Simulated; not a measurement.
Ba III, 54 electrons, occupied as [Xe].

Calculated with a radial shooting solver on a logarithmic mesh with Libxc functionals: Dirac Kohn-Sham, PBEsol, spin-unpolarised, spherical densities, point nucleus.

Energy parts (hartree):
| part | energy |
|---|---|
| total | -8135.5593 |
| kinetic | 8684.7370 |
| electron-nucleus | -19764.8596 |
| Hartree | 3139.2449 |
| exchange-correlation | -194.6816 |

Orbitals (lengths in bohr, moments of r in powers of bohr):
| orbital | occ. | eigenvalue (hartree) | <r> |
|---|---|---|---|
| 1s1/2 | 2 | -1367.990 | 0.02559 |
| 2s1/2 | 2 | -216.5395 | 0.1093 |
| 2p1/2 | 2 | -204.0203 | 0.09195 |
| 2p3/2 | 4 | -190.0016 | 0.09795 |
| 3s1/2 | 2 | -46.06440 | 0.2918 |
| 3p1/2 | 2 | -40.80983 | 0.2817 |
| 3p3/2 | 4 | -38.10058 | 0.2936 |
| 3d3/2 | 4 | -28.87584 | 0.2645 |
| 3d5/2 | 6 | -28.29809 | 0.2682 |
| 4s1/2 | 2 | -9.40047 | 0.6740 |
| 4p1/2 | 2 | -7.49068 | 0.6970 |
| 4p3/2 | 4 | -6.92425 | 0.7243 |
| 4d3/2 | 4 | -3.80480 | 0.7948 |
| 4d5/2 | 6 | -3.70854 | 0.8048 |
| 5s1/2 | 2 | -1.68977 | 1.632 |
| 5p1/2 | 2 | -1.19046 | 1.839 |
| 5p3/2 | 4 | -1.11189 | 1.918 |
| 6s1/2 | 0 | -0.44831 | 3.920 |
| 4f5/2 | 0 | -0.38540 | 1.469 |
| 4f7/2 | 0 | -0.37879 | 1.490 |

The highest occupied level is 5p3/2 at -30.256 eV. The density falls to 0.001 e/bohr^3 at r = 3.74 bohr. For comparison, the ionisation energy in NIST's Atomic Spectra Database is 35.844 eV (measured). In exact Kohn-Sham theory the highest level is minus the ionisation energy, but local and semilocal functionals leave it too shallow, through self-interaction and a potential that decays too fast; potentials with the right tail come closer. Summed over all electrons, <r^2> = 43.94 bohr^2, which gives a Langevin (diamagnetic) susceptibility term of -34.8 x 10^-6 cm^3/mol.

Run on one thread of a shared host, so times are rough (Arm Neoverse V2): 0.14 s of CPU time, 0.14 s wall, 13 iterations on 2587 mesh points.
